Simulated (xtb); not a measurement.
C5H8O, SMILES C=C1CCOC1. All values are semi-empirical tight-binding results from xtb (GFN2-xTB unless named), good for trends rather than for accurate numbers. Coordinates come from a GFN2-xTB optimisation. Other conformers were not sampled.

Optimised geometry:

```xyz
14

C      2.1244    -0.4168    -0.1099
C      0.8272    -0.1821    -0.0596
C     -0.2721    -1.1813     0.1797
C     -1.4801    -0.2715     0.4319
O     -1.2318     0.9073    -0.3051
C      0.1559     1.1594    -0.2246
H      2.8342     0.3702    -0.2966
H      2.5246    -1.4056     0.0330
H     -0.0628    -1.8464     1.0155
H     -0.4250    -1.7856    -0.7172
H     -2.4274    -0.6852     0.0853
H     -1.5603    -0.0367     1.5049
H      0.3808     1.8001     0.6440
H      0.4596     1.6847    -1.1327
```
Charge 0, spin multiplicity 1.

```yaml
orbital_gap: 5.04 eV
dipole_moment: 1.60 D
zero_point_energy: 73.9 kcal/mol
G − E(el) at 298.15 K (modified RRHO): 55.6 kcal/mol
static polarisability (D4 model): 62.4 bohr³
solvation energy, GFN2-xTB/ALPB(water): -1.4 kcal/mol
solvation energy, GFN2-xTB/ALPB(benzene): -4.8 kcal/mol
```

Computed IR lines (harmonic; lines under 4 % of the strongest left out, lines within 3 cm⁻¹ merged):
ν (cm⁻¹): 224 (w), 656 (w), 842 (w), 889 (m), 894 (w), 967 (m), 975 (w), 1019 (m), 1092 (s), 1159 (m), 1218 (w), 1232 (m), 1280 (w), 1312 (m), 1452 (w), 1748 (m), 2831 (s), 2853 (vs), 2967 (s), 2996 (s), 3012 (m), 3110 (m), 3135 (m) (against the strongest line: vs over 80 %, s over 45 %, m over 15 %, w over 4 %, vw less)

### Question
Give the atomic charges and the Wiberg bond orders between heavy atoms. (The exact figures need the calculation; the answer reports its results.)

### Answer
charges (e) C1 -0.11, C2 0.01, C3 -0.07, C4 0.08, O5 -0.32, C6 0.08, H7 0.04, H8 0.04, H9 0.05, H10 0.05, H11 0.04, H12 0.02, H13 0.03, H14 0.05. Bond orders C1–C2 1.94, C2–C3 1.01, C3–C4 1.00, C4–O5 0.99, C2–C6 1.00, O5–C6 0.99.
